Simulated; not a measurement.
**Worked example: the barrier**

An elementary step of C₃H₁₁NO₂Si, singlet (C₃H₁₁NO₂Si (CN(C)[Si](C)(O)O) → CH₄O₂Si ([CH2][Si]([OH])[OH]) + C₂H₇N (CNC) (still joined by a long Si–N bond); bonds formed: N2–H6; bonds broken: C5–H6; bonds weakened to dative contacts: Si1–N2). “Start” is the structure reached by relaxing down from the saddle towards the reactants; PBE0-D4/def2-TZVP structures. The saddle:

Si1  (0.768, -0.852, 0.374)
N2  (-0.327, 0.560, -0.202)
C3  (-1.714, 0.227, -0.485)
C4  (0.217, 1.588, -1.072)
C5  (0.478, -0.399, 2.059)
H6  (-0.123, 0.701, 1.004)
O7  (2.250, -0.501, -0.235)
O8  (0.192, -2.181, -0.420)
H9  (-2.325, 1.134, -0.505)
H10  (-1.812, -0.291, -1.443)
H11  (-2.101, -0.428, 0.298)
H12  (0.274, 1.241, -2.109)
H13  (-0.413, 2.482, -1.039)
H14  (1.223, 1.850, -0.745)
H15  (1.313, -0.320, 2.750)
H16  (-0.412, -0.806, 2.542)
H17  (2.562, -1.092, -0.921)
H18  (-0.052, -2.914, 0.147)
(Å)

Program: an electronic-structure code. Basis: def2-TZVPP and def2-QZVPP. Cores are frozen in the correlated methods.

Energies in eV:

| quantity | saddle | start |
| --- | --- | --- |
| Hartree–Fock, triple zeta (X = 3) | -16688.39234 | -16691.80450 |
| Hartree–Fock, quadruple zeta (X = 4) | -16689.07583 | -16692.49362 |
| MP2 correlation, X = 3 | -37.20831 | -36.54273 |
| MP2 correlation, X = 4 | -39.86601 | -39.18948 |
| CCSD(T) correlation, X = 3 | -39.97829 | -39.38288 |

Task: Work out the barrier at the basis limit: extrapolate Hartree–Fock as E(X) = E∞ + A exp(−7.88 √X) and the MP2 correlation as E(X) = E∞ + B X^−2.97 (the exponents that Neese and Valeev fitted for def2-TZVPP and QZVPP), then add CCSD(T) − MP2 in triple zeta.

Result: Each step is linear, so take the differences first (saddle − start): Hartree–Fock 3.41216 (X = 3) and 3.41779 (X = 4); MP2 correlation -0.66558 and -0.67653; CCSD(T) correlation -0.59541.
Two points give E∞ = E(4) + w [E(4) − E(3)], with w = 1/(exp(7.88 (2 − √3)) − 1) = 0.1377 for Hartree–Fock and w = 1/((4/3)^2.97 − 1) = 0.7407 for the correlation.
Hartree–Fock: 3.41779 + 0.1377 × 0.00563 = 3.4186 eV.
MP2 correlation: -0.67653 + 0.7407 × (-0.01095) = -0.6846 eV.
CCSD(T) − MP2: -0.59541 − (-0.66558) = 0.0702 eV.
Sum: 3.4186 + (-0.6846) + 0.0702 = 2.8042 eV, or 64.67 kcal/mol. Plain CCSD(T) in triple zeta gives 2.8167 eV, so the larger basis shifts the result by -0.0125 eV.

No T1 diagnostic of these runs exceeds 0.012.

Labels in which every atom is bracketed show which atoms are joined, not bond orders.

For scale, one of the runs: CCSD(T)/def2-TZVPP, 382 basis functions, launched by `dft run in.yaml --threads 2 --pin off --events-out ev --progress --plain --max-ram 20480MiB --backend cuda --devices 0, --max-vram 18GiB`. The run took 15 s on 2 CPU threads of an AMD EPYC 7R13 and a share of one NVIDIA H100 (shared host), with 0.88 GiB of host memory at its peak.
